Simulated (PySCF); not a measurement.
PySCF input file for Si(H)(OH)2(SeH) (H₄O₂SeSi), SMILES [SeH][SiH](O)O, PBE/def2-TZVP. Geometry optimised at PBE-D3(BJ)/def2-SVP. This is a generated structure with no PubChem entry under its InChIKey; it may be hypothetical. One conformer was computed; it need not be the lowest.

```python
import numpy as np
from pyscf import gto, scf, dft, lo
from pyscf.data import radii
from pyscf.prop.polarizability import rks as pol

mol = gto.M(
    atom='''
    Si   -1.04119374    0.19695021    0.20727358
    O    -1.79274668   -0.66777141   -1.01049030
    O    -1.24395021   -0.38674276    1.76242164
    Se    1.20741340    0.18413361   -0.32096884
    H    -1.69187825    1.53320699    0.20791936
    H    -1.37138945   -1.51252405   -1.24889001
    H    -0.71322312   -1.17474545    1.97735284
    H     1.59472287    0.57233052    1.05927743
    ''',
    basis='def2-TZVP',
    charge=0,
    spin=0,
    max_memory=1600,
    verbose=4,
)
mf = dft.RKS(mol, xc='pbe').density_fit(auxbasis='def2-universal-jkfit')
mf.grids.level = 3
mf.conv_tol = 1e-10
mf.max_cycle = 100
mf.kernel()
mf.analyze()

# [left out here: the lines that compute and print the populations, bond orders and multipoles]
```

Program output:

```
[...]
MO #66  energy= 0.558580300489698  occ= 0
MO #67  energy= 0.635337935792628  occ= 0
MO #68  energy= 0.637823562815427  occ= 0
MO #69  energy= 0.679264491244308  occ= 0
MO #70  energy= 0.720129566490037  occ= 0
MO #71  energy= 0.780315503299335  occ= 0
MO #72  energy= 0.83662379526495   occ= 0
MO #73  energy= 0.877683646450879  occ= 0
MO #74  energy= 0.904081963959003  occ= 0
MO #75  energy= 0.935670887723789  occ= 0
MO #76  energy= 0.939462766590837  occ= 0
MO #77  energy= 0.978747502173861  occ= 0
MO #78  energy= 1.01281999582065   occ= 0
MO #79  energy= 1.0267577903681    occ= 0
MO #80  energy= 1.03958525374114   occ= 0
MO #81  energy= 1.07070221118186   occ= 0
MO #82  energy= 1.08013145275495   occ= 0
MO #83  energy= 1.1048939813088    occ= 0
MO #84  energy= 1.11984499670127   occ= 0
MO #85  energy= 1.1344507281636    occ= 0
MO #86  energy= 1.14478804358838   occ= 0
MO #87  energy= 1.14749740853538   occ= 0
MO #88  energy= 1.21507280479572   occ= 0
MO #89  energy= 1.25323591574148   occ= 0
MO #90  energy= 1.27838545562107   occ= 0
MO #91  energy= 1.29007370351624   occ= 0
MO #92  energy= 1.31812830032934   occ= 0
MO #93  energy= 1.32255229911972   occ= 0
MO #94  energy= 1.35338578394127   occ= 0
MO #95  energy= 1.36826521157368   occ= 0
MO #96  energy= 1.38184890593076   occ= 0
MO #97  energy= 1.4060159506369    occ= 0
MO #98  energy= 1.49129074925224   occ= 0
MO #99  energy= 1.53773666575858   occ= 0
MO #100 energy= 1.54953479632041   occ= 0
MO #101 energy= 1.58256551540757   occ= 0
MO #102 energy= 1.59728924678262   occ= 0
MO #103 energy= 1.66067392760491   occ= 0
MO #104 energy= 1.68003743730366   occ= 0
MO #105 energy= 1.70817681610567   occ= 0
MO #106 energy= 1.74142310617493   occ= 0
MO #107 energy= 1.78960468695313   occ= 0
MO #108 energy= 1.79320608534206   occ= 0
MO #109 energy= 1.83988326029995   occ= 0
MO #110 energy= 1.88350818948902   occ= 0
MO #111 energy= 1.91412937711312   occ= 0
MO #112 energy= 1.92836488891924   occ= 0
MO #113 energy= 1.96755538793927   occ= 0
MO #114 energy= 2.03170377523881   occ= 0
MO #115 energy= 2.04677422731483   occ= 0
MO #116 energy= 2.07907012053659   occ= 0
MO #117 energy= 2.15530426635233   occ= 0
MO #118 energy= 2.16823081971836   occ= 0
MO #119 energy= 2.19243722700455   occ= 0
MO #120 energy= 2.20192731019484   occ= 0
MO #121 energy= 2.28065132467758   occ= 0
MO #122 energy= 2.30212810058372   occ= 0
MO #123 energy= 2.3909516633744    occ= 0
MO #124 energy= 2.57087710472123   occ= 0
MO #125 energy= 2.57405882111174   occ= 0
MO #126 energy= 2.61338370457203   occ= 0
MO #127 energy= 2.6564371718578    occ= 0
MO #128 energy= 2.71320687713105   occ= 0
MO #129 energy= 2.7425241108498    occ= 0
MO #130 energy= 2.78366748418626   occ= 0
MO #131 energy= 2.83656981087588   occ= 0
MO #132 energy= 3.13637188506965   occ= 0
MO #133 energy= 3.30941578626901   occ= 0
MO #134 energy= 3.37012843132528   occ= 0
MO #135 energy= 3.44136420264053   occ= 0
MO #136 energy= 3.45034989110145   occ= 0
MO #137 energy= 3.47092366522718   occ= 0
MO #138 energy= 3.66922623870211   occ= 0
MO #139 energy= 3.70048129775647   occ= 0
MO #140 energy= 3.70577111929563   occ= 0
MO #141 energy= 4.99257846467063   occ= 0
MO #142 energy= 4.99611232819792   occ= 0
MO #143 energy= 4.9999760237739    occ= 0
MO #144 energy= 5.00320901616392   occ= 0
MO #145 energy= 5.02768216047448   occ= 0
MO #146 energy= 5.03244481895976   occ= 0
MO #147 energy= 5.12148479919721   occ= 0
MO #148 energy= 5.13474168333147   occ= 0
MO #149 energy= 5.26626850377897   occ= 0
MO #150 energy= 5.27095884818713   occ= 0
MO #151 energy= 5.32630366922746   occ= 0
MO #152 energy= 5.32693101196342   occ= 0
MO #153 energy= 5.97423965376132   occ= 0
MO #154 energy= 5.99635926487285   occ= 0
MO #155 energy= 6.10956571073554   occ= 0
MO #156 energy= 6.19439781862814   occ= 0
MO #157 energy= 6.22175436119339   occ= 0
MO #158 energy= 6.31854530069858   occ= 0
MO #159 energy= 6.3467141344321    occ= 0
MO #160 energy= 6.37211467399497   occ= 0
MO #161 energy= 6.40410927038013   occ= 0
MO #162 energy= 6.43611801344669   occ= 0
MO #163 energy= 6.46757176430819   occ= 0
MO #164 energy= 6.51308317511968   occ= 0
MO #165 energy= 6.60335272246987   occ= 0
MO #166 energy= 6.83423783059728   occ= 0
MO #167 energy= 6.864521409093     occ= 0
MO #168 energy= 6.91821916232639   occ= 0
MO #169 energy= 11.0891159312521   occ= 0
MO #170 energy= 43.036116276003    occ= 0
MO #171 energy= 43.0591768052471   occ= 0
 ** Mulliken pop on meta-lowdin orthogonal AOs  **
 ** Mulliken pop  **
pop of  0 Si 1s           1.99998
pop of  0 Si 2s           1.99959
pop of  0 Si 3s           0.95963
pop of  0 Si 4s           0.00562
pop of  0 Si 5s           0.00046
pop of  0 Si 2px          1.99980
pop of  0 Si 2py          1.99981
pop of  0 Si 2pz          1.99980
pop of  0 Si 3px          0.66370
pop of  0 Si 3py          0.73071
pop of  0 Si 3pz          0.48705
pop of  0 Si 4px          0.01429
pop of  0 Si 4py          0.00917
pop of  0 Si 4pz          0.01240
pop of  0 Si 5px          0.00055
pop of  0 Si 5py          0.00096
pop of  0 Si 5pz          0.00252
pop of  0 Si 6px          0.00006
pop of  0 Si 6py          0.00012
pop of  0 Si 6pz          0.00026
pop of  0 Si 3dxy         0.01476
pop of  0 Si 3dyz         0.01137
pop of  0 Si 3dz^2        0.01769
pop of  0 Si 3dxz         0.01204
pop of  0 Si 3dx2-y2      0.01353
pop of  0 Si 4dxy         0.00202
pop of  0 Si 4dyz         0.00194
pop of  0 Si 4dz^2        0.00437
pop of  0 Si 4dxz         0.00293
pop of  0 Si 4dx2-y2      0.00185
pop of  0 Si 4f-3         0.00045
pop of  0 Si 4f-2         0.00037
pop of  0 Si 4f-1         0.00091
pop of  0 Si 4f+0         0.00145
pop of  0 Si 4f+1         0.00082
pop of  0 Si 4f+2         0.00048
pop of  0 Si 4f+3         0.00107
pop of  1 O 1s            1.99993
pop of  1 O 2s            1.65403
pop of  1 O 3s            0.00324
pop of  1 O 4s            0.00110
pop of  1 O 5s            0.00013
pop of  1 O 2px           1.77776
pop of  1 O 2py           1.51232
pop of  1 O 2pz           1.73735
pop of  1 O 3px           0.00457
pop of  1 O 3py           0.00442
pop of  1 O 3pz           0.00461
pop of  1 O 4px           0.00056
pop of  1 O 4py           0.00044
pop of  1 O 4pz           0.00095
pop of  1 O 3dxy          0.00343
pop of  1 O 3dyz          0.00157
pop of  1 O 3dz^2         0.00230
pop of  1 O 3dxz          0.00316
pop of  1 O 3dx2-y2       0.00165
pop of  1 O 4dxy          0.00030
pop of  1 O 4dyz          0.00028
pop of  1 O 4dz^2         0.00028
pop of  1 O 4dxz          0.00043
pop of  1 O 4dx2-y2       0.00014
pop of  1 O 4f-3          0.00004
pop of  1 O 4f-2          0.00024
pop of  1 O 4f-1          0.00026
pop of  1 O 4f+0          0.00011
pop of  1 O 4f+1          0.00006
pop of  1 O 4f+2          0.00016
pop of  1 O 4f+3          0.00024
pop of  2 O 1s            1.99993
pop of  2 O 2s            1.65776
pop of  2 O 3s            0.00339
pop of  2 O 4s            0.00117
pop of  2 O 5s            0.00014
pop of  2 O 2px           1.76121
pop of  2 O 2py           1.58170
pop of  2 O 2pz           1.68050
pop of  2 O 3px           0.00447
pop of  2 O 3py           0.00444
pop of  2 O 3pz           0.00429
pop of  2 O 4px           0.00031
pop of  2 O 4py           0.00031
pop of  2 O 4pz           0.00142
pop of  2 O 3dxy          0.00310
pop of  2 O 3dyz          0.00183
pop of  2 O 3dz^2         0.00387
pop of  2 O 3dxz          0.00221
pop of  2 O 3dx2-y2       0.00108
pop of  2 O 4dxy          0.00022
pop of  2 O 4dyz          0.00031
pop of  2 O 4dz^2         0.00050
pop of  2 O 4dxz          0.00033
pop of  2 O 4dx2-y2       0.00007
pop of  2 O 4f-3          0.00008
pop of  2 O 4f-2          0.00016
pop of  2 O 4f-1          0.00026
pop of  2 O 4f+0          0.00018
pop of  2 O 4f+1          0.00004
pop of  2 O 4f+2          0.00009
pop of  2 O 4f+3          0.00028
pop of  3 Se 1s           1.99997
pop of  3 Se 2s           1.99959
pop of  3 Se 3s           1.99861
pop of  3 Se 4s           1.77853
pop of  3 Se 5s           0.00226
pop of  3 Se 6s           0.00166
pop of  3 Se 2px          1.99998
pop of  3 Se 2py          1.99998
pop of  3 Se 2pz          1.99998
pop of  3 Se 3px          1.99975
pop of  3 Se 3py          1.99979
pop of  3 Se 3pz          1.99974
pop of  3 Se 4px          1.31792
pop of  3 Se 4py          1.84552
pop of  3 Se 4pz          1.28922
pop of  3 Se 5px          0.00600
pop of  3 Se 5py          0.00250
pop of  3 Se 5pz          0.00579
pop of  3 Se 6px          0.00068
pop of  3 Se 6py          0.00033
pop of  3 Se 6pz          0.00047
pop of  3 Se 3dxy         1.99979
pop of  3 Se 3dyz         1.99978
pop of  3 Se 3dz^2        1.99972
pop of  3 Se 3dxz         1.99973
pop of  3 Se 3dx2-y2      1.99977
pop of  3 Se 4dxy         0.00255
pop of  3 Se 4dyz         0.00386
pop of  3 Se 4dz^2        0.00711
pop of  3 Se 4dxz         0.00527
pop of  3 Se 4dx2-y2      0.00545
pop of  3 Se 5dxy         0.00062
pop of  3 Se 5dyz         0.00038
pop of  3 Se 5dz^2        0.00035
pop of  3 Se 5dxz         0.00080
pop of  3 Se 5dx2-y2      0.00032
pop of  3 Se 6dxy         0.00002
pop of  3 Se 6dyz         0.00002
pop of  3 Se 6dz^2        0.00004
pop of  3 Se 6dxz         0.00004
pop of  3 Se 6dx2-y2      0.00009
pop of  3 Se 4f-3         0.00043
pop of  3 Se 4f-2         0.00006
pop of  3 Se 4f-1         0.00031
pop of  3 Se 4f+0         0.00018
pop of  3 Se 4f+1         0.00038
pop of  3 Se 4f+2         0.00037
pop of  3 Se 4f+3         0.00074
pop of  4 H 1s            1.08543
pop of  4 H 2s            0.00448
pop of  4 H 3s            0.00108
pop of  4 H 2px           0.00101
pop of  4 H 2py           0.00384
pop of  4 H 2pz           0.00021
pop of  5 H 1s            0.63609
pop of  5 H 2s            0.00659
pop of  5 H 3s            0.00589
pop of  5 H 2px           0.00143
pop of  5 H 2py           0.00085
pop of  5 H 2pz           0.00144
pop of  6 H 1s            0.63697
pop of  6 H 2s            0.00676
pop of  6 H 3s            0.00588
pop of  6 H 2px           0.00138
pop of  6 H 2py           0.00100
pop of  6 H 2pz           0.00131
pop of  7 H 1s            0.90398
pop of  7 H 2s            0.00638
pop of  7 H 3s            0.00086
pop of  7 H 2px           0.00058
pop of  7 H 2py           0.00100
pop of  7 H 2pz           0.00287
 [note: PySCF takes these on meta-Lowdin orbitals]
 ** Mulliken atomic charges  **
charge of    0Si =      1.02547
charge of    1O =     -0.71607
charge of    2O =     -0.71566
charge of    3Se =     -0.27645
charge of    4H =     -0.09604
charge of    5H =      0.34772
charge of    6H =      0.34670
charge of    7H =      0.08434
Dipole moment(X, Y, Z, Debye):  1.09015, -1.67910,  0.49863
Mulliken charges [ 0.4706 -0.4636 -0.4594 -0.2837 -0.0181  0.3139  0.3116  0.1287] spin [0. 0. 0. 0. 0. 0. 0. 0.]
lowdin charges [-0.2154 -0.1125 -0.1164  0.0566 -0.0273  0.1792  0.1778  0.0579] spin [0. 0. 0. 0. 0. 0. 0. 0.]
meta_lowdin charges [ 1.0255 -0.7161 -0.7157 -0.2764 -0.096   0.3477  0.3467  0.0843] spin [0. 0. 0. 0. 0. 0. 0. 0.]
IAO charges [ 1.136  -0.7649 -0.7627 -0.2794 -0.129   0.3639  0.3629  0.0731] spin [0. 0. 0. 0. 0. 0. 0. 0.]
bond order Si1-O2: Mayer 1.227, Wiberg (Lowdin) 1.697
bond order Si1-O3: Mayer 1.234, Wiberg (Lowdin) 1.698
bond order Si1-Se4: Mayer 1.099, Wiberg (Lowdin) 1.541
bond order Si1-H5: Mayer 0.930, Wiberg (Lowdin) 0.907
bond order Si1-H6: Mayer 0.034, Wiberg (Lowdin) 0.110
bond order O2-H6: Mayer 0.874, Wiberg (Lowdin) 1.010
bond order Si1-H7: Mayer 0.034, Wiberg (Lowdin) 0.111
bond order O3-H7: Mayer 0.873, Wiberg (Lowdin) 1.009
bond order Se4-H8: Mayer 0.945, Wiberg (Lowdin) 1.012
dipole / D [ 1.0901 -1.6791  0.4986] traceless quadrupole (Buckingham) / D A [[-6.8383  1.3936  3.541 ]
 [ 1.3936  6.1491  0.4541]
 [ 3.541   0.4541  0.6892]]
ESP charges [ 0.3577 -0.4933 -0.5076 -0.246   0.0146  0.3888  0.3547  0.1311]
Isotropic polarizability 60.5111250978
Polarizability anisotropy 17.5994866531
```

The run converged.

Cost: about 50 core-seconds (a rough figure).
